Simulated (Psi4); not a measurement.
C2F5, charge +1, singlet, at a GFN2-xTB geometry (a state made from the parent by changing its charge); MP2/cc-pVDZ (Psi4).

Psi4 was given this input:
```
memory 2 GB

molecule {
1 1
F     1.33876557   -1.30567847   -0.13426292
C     0.89470768   -0.14295715   -0.05303785
F     1.69231790    0.72838281    0.34732500
C    -0.67709133    0.14362895   -0.10956020
F    -0.94545077   -0.11469569    1.17852704
F    -0.93554188    1.38027540   -0.39666430
F    -1.29516840   -0.68873192   -0.88652611
}

set {
  basis cc-pvdz
  freeze_core true
  mp2_type conv
  scf_type pk
  puream true
  d_convergence 1e-8
}

energy('mp2')
print_variables()
```

### Question
Write the output that Psi4 gives for this input, abridged.

### Answer

```
   => Loading Basis Set <=

    Name: CC-PVDZ
    Role: ORBITAL
    Keyword: BASIS

         ---------------------------------------------------------
                                   SCF
               by Justin Turney, Rob Parrish, Andy Simmonett
                          and Daniel G. A. Smith
                              RHF Reference
         ---------------------------------------------------------

  ==> Geometry <==

    Molecular point group: c1
    Full point group: C1

    Geometry (in Angstrom), charge = 1, multiplicity = 1:

       Center              X                  Y                   Z               Mass
    ------------   -----------------  -----------------  -----------------  -----------------
         F            1.339982846249    -1.305674711640    -0.135172441485    18.998403162730
         C            0.895924956249    -0.142953391640    -0.053947371485    12.000000000000
         F            1.693535176249     0.728386568360     0.346415478515    18.998403162730
         C           -0.675874053751     0.143632708360    -0.110469721485    12.000000000000
         F           -0.944233493751    -0.114691931640     1.177617518515    18.998403162730
         F           -0.934324603751     1.380279158360    -0.397573821485    18.998403162730
         F           -1.293951123751    -0.688728161640    -0.887435631485    18.998403162730

  Running in c1 symmetry.

  Rotational constants: A =      0.12954  B =      0.07743  C =      0.06451 [cm^-1]
  Rotational constants: A =   3883.49082  B =   2321.22726  C =   1933.98601 [MHz]
  Nuclear repulsion =  346.879406060739768

  Charge       = 1
  Multiplicity = 1
  Electrons    = 56
  Nalpha       = 28
  Nbeta        = 28

  ==> Algorithm <==

  SCF Algorithm Type is PK.
  DIIS enabled.
  MOM disabled.
  Fractional occupation disabled.
  Guess Type is SAD.
  Energy threshold   = 1.00e-08
  Density threshold  = 1.00e-08
  Integral threshold = 1.00e-12

  ==> Primary Basis <==

  Basis Set: CC-PVDZ
    Blend: CC-PVDZ
    Number of shells: 42
    Number of basis functions: 98
    Number of Cartesian functions: 105
    Spherical Harmonics?: true
    Max angular momentum: 2

  ==> Integral Setup <==

  Using in-core PK algorithm.
   Calculation information:
      Number of atoms:                   7
      Number of AO shells:              42
      Number of primitives:            154
      Number of atomic orbitals:       105
      Number of basis functions:        98

[...]
  @RHF Final Energy:  -572.56423597506239
    Total Energy =                       -572.5642359750623882
  DIE_IF_NOT_CONVERGED          => (empty)
[...]
  WRITER_FILE_LABEL             => (empty)
  ZORA_BASIS_TOLERANCE          => (empty)
  ZORA_NR_DEBUG                 => (empty)
  ZORA_PRUNING_SCHEME           => (empty)
  ZORA_RADIAL_POINTS            => (empty)
  ZORA_SPHERICAL_POINTS         => (empty)

 ==============================================================================
 ==============================================================================
 ==============================================================================

                             MP2
                    Program Written by Ugur Bozkaya,
              Additional Contributions by J. P. Misiewicz

 ==============================================================================
 ==============================================================================
 ==============================================================================

	MO spaces per irreps...

	IRREP   FC    OCC   VIR  FV
	==============================
	   A     7    21    70    0
	==============================

	Cost of iabc is     72 MB
	Cost of abcd is    176 MB
	Switching to the incore algorithm for iabc..
	Switching to the incore algorithm for abcd..

	Computing MP2 energy using SCF MOs (Canonical MP2)...
	==============================================================================
	Nuclear Repulsion Energy (a.u.)    :   346.87940606073977
	SCF Energy (a.u.)                  :  -572.56423597506239
	REF Energy (a.u.)                  :  -572.56423597506239
	Alpha-Alpha Contribution (a.u.)    :    -0.16332291885184
	Alpha-Beta Contribution (a.u.)     :    -0.84775988936859
	Beta-Beta Contribution (a.u.)      :    -0.16332291885184
	Scaled_SS Correlation Energy (a.u.):    -0.10888194590123
	Scaled_OS Correlation Energy (a.u.):    -1.01731186724230
	SCS-MP2 Total Energy (a.u.)        :  -573.69042978820585
	SOS-MP2 Total Energy (a.u.)        :  -573.58154784230464
	SCSN-MP2 Total Energy (a.u.)       :  -573.13913264942096
	SCS-MP2-VDW Total Energy (a.u.)    :  -573.81269155230609
	SOS-PI-MP2 Total Energy (a.u.)     :  -573.75109982017841
	MP2 Correlation Energy (a.u.)      :    -1.17440572707227
	MP2 Total Energy (a.u.)            :  -573.73864170213460
	==============================================================================

  Variable Map:
  ----------------------------------------------------------------------------
[...]
  Array Variable Map:
  ----------------------------------------------------------------------------
[...]
[...]
```
